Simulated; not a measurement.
Reactions of H₇NSi₂ (`N[SiH2][SiH3]`).

Gas-phase electronic energies from the program, PBE0-D4/def2-TZVP geometries. CCSD(T)/CBS is the MP2 limit (def2-TZVPP, def2-QZVPP) plus CCSD(T) − MP2 in def2-TZVPP, frozen cores. This one scheme is used for every species. Functionals use def2-TZVPP. For Ge outer-core shells are correlated without core-valence functions, which leaves a few kJ/mol of doubt a bond. Scalar relativity is left out up to krypton. Each species was taken in one conformer, which may not be the lowest. Close contacts that the SMILES don't draw, and that count in the energies: H···Al 2.00 Å in `C[SiH]([AlH2])N[SiH3]`.

```
                                                                 reaction  CCSD(T)/CBS(def2) (kcal/mol)
                `N[SiH2][SiH3]` + `O[SiH3]` → `[SiH3]O[SiH2][SiH3]` + NH₃                             ?
               `N[SiH2][SiH3]` + `[OH][GeH3]` → `N[SiH2][O][GeH3]` + SiH₄                         -31.3
                `N[SiH2][SiH3]` + `O=C(O)O` → `O=C(O)O[SiH2][SiH3]` + NH₃                         -10.5
                      `N[SiH2][SiH3]` + `BNC` → `BN(C)[SiH2][SiH3]` + NH₃                             ?
`N[SiH2][SiH3]` + `C[SiH](N)[AlH2]` → `C[SiH]([AlH2])N[SiH3]` + `N[SiH3]`                         -18.6
                              `N[SiH2][SiH3]` + `CC` → `CC[SiH2]N` + SiH₄                           0.3
   `N[SiH2][SiH3]` + `[CH3][AlH][SH]` → `[CH3][AlH][S][SiH3]` + `N[SiH3]`                         -15.5
      `N[SiH2][SiH3]` + `CO[SiH](O)Cl` → `CO[SiH](Cl)O[SiH3]` + `N[SiH3]`                             ?
                 `N[SiH2][SiH3]` + `B[SiH2]F` → `B[SiH](F)[SiH2]N` + SiH₄                           0.6
          `N[SiH2][SiH3]` + `[Cl][GeH3]` → `[SiH3][GeH2][Cl]` + `N[SiH3]`                          -5.3
```

(1) Fill in the missing values. (Best estimate.)

Largest T1 diagnostic: 0.015, for `O=C(O)O[SiH2][SiH3]`.

Results:

(1) The calculation gave: `N[SiH2][SiH3]` + `O[SiH3]` → `[SiH3]O[SiH2][SiH3]` + NH₃: -14.7 kcal/mol; `N[SiH2][SiH3]` + `BNC` → `BN(C)[SiH2][SiH3]` + NH₃: +0.2 kcal/mol; `N[SiH2][SiH3]` + `CO[SiH](O)Cl` → `CO[SiH](Cl)O[SiH3]` + `N[SiH3]`: -25.7 kcal/mol.

Wall times of runs on species here (4 to 15 atoms): PBE0-D4/def2-TZVPP single point (24 runs), 0.4 to 11 s each on 2 to 4 threads, plus one NVIDIA H100 GPU for 3 of the runs; MP2/def2-QZVPP single point (17 runs), 3.3 to 40 s each on 2 to 4 threads, plus one NVIDIA H100 GPU for 4 of the runs; PBE0-D4/def2-TZVP relaxation (24 runs), 2 s to 3.1 min each on 2 to 4 threads, plus one NVIDIA H100 GPU for 4 of the runs; PBE0-D4/def2-TZVP vibrational analysis (15 runs), 7.5 s to 4.5 min each on 2 to 4 threads. They ran on various AMD EPYC, Arm Neoverse and Intel Xeon processors (where recorded). Some hosts and some GPUs were shared, and the program was a development build.
